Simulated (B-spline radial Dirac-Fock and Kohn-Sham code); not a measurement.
# Dipole and non-dipole photoemission parameters of Po 6p3/2

System: the Po atom, [Xe] 4f14 5d10 6s2 6p4; threshold 7.07 eV (orbital energy of the model). Calculated with a radial B-spline solver, using Dirac-Hartree-Slater photoionisation with a Latter tail; cross sections with all multipoles, angular parameters from the dipole term and its interference with E2.

The run's input, task.json:

```json
{"items": [{
  "Z": 84,
  "q": 0,
  "cfg": [[1, 0, 2], [2, 0, 2], [2, 1, 6], [3, 0, 2], [3, 1, 6], [3, 2, 10], [4, 0, 2], [4, 1, 6], [4, 2, 10], [4, 3, 14], [5, 0, 2], [5, 1, 6], [5, 2, 10], [6, 0, 2], [6, 1, 4]],
  "A": 209,
  "rrms": 5.5628,
  "do": "xps",
  "hv": [62.2, 75.5, 87.2, 106.0, 123.0, 126.0, 128.0, 197.0, 386.0, 400, 442.0, 521.0, 571.0, 600, 800, 840.0, 1253.6, 1880.0, 2000, 2520.0, 2984.4, 3230.0, 3380.0, 4060.0, 4960.0, 5400.0, 5414.7, 5770.0, 15000],
  "edges": {"K": 93105.0, "L1": 16939.0, "L2": 16244.0, "L3": 13814.0, "M1": 4149.0, "M2": 3854.0, "M3": 3302.0, "M4": 2798.0, "M5": 2683.0, "N1": 995.0, "N2": 851.0, "N3": 705.0, "N4": 500.0, "N5": 473.0, "N6": 184.0, "N7": 184.0, "O1": 177.0, "O2": 132.0, "O3": 104.0}
}]}
```

Launch: `python xray2_run.py task.json out`

For linearly polarised light dσ/dΩ = σ/(4π) [1 + β P₂(cos θ) + (δ + γ cos²θ) sin θ cos φ], with θ from the polarisation vector and φ the angle between the beam and the projection of the electron momentum on the plane normal to the polarisation.

```tsv
hν (eV)	σ (kb)	β	γ	δ
62.2	143	0.986	0.298	-0.028
75.5	88.8	0.553	0.301	-0.030
87.2	64.7	0.255	0.263	-0.027
106	44.1	-0.054	0.171	-0.017
123	34.1	-0.191	0.089	-0.006
126	32.8	-0.205	0.076	-0.004
128	32.0	-0.213	0.068	-0.003
197	17.8	-0.091	-0.065	0.028
386	8.09	0.602	0.099	0.037
400	7.75	0.638	0.114	0.036
442	6.86	0.735	0.154	0.033
521	5.57	0.884	0.215	0.028
571	4.94	0.961	0.245	0.025
600	4.62	1.000	0.258	0.023
800	3.10	1.202	0.306	0.012
840	2.89	1.232	0.308	0.010
1253.6	1.59	1.441	0.261	0.000
1880	0.833	1.592	0.129	-0.004
2000	0.751	1.610	0.106	-0.004
2520	0.504	1.669	0.025	-0.002
2984.4	0.372	1.702	-0.021	0.000
3230	0.322	1.716	-0.036	0.001
3380	?	?	?	?
4060	0.208	1.746	-0.047	0.005
4960	0.140	1.763	-0.009	0.009
5400	0.118	1.767	0.022	0.010
5414.7	0.117	1.767	0.023	0.010
5770	0.103	1.770	0.054	0.012
15000	0.0116	1.703	1.155	0.035
```

**Question.** Give the values at 3380 eV.

**Answer.** σ = 0.296 kb, β = 1.723, γ = -0.042, δ = 0.002.
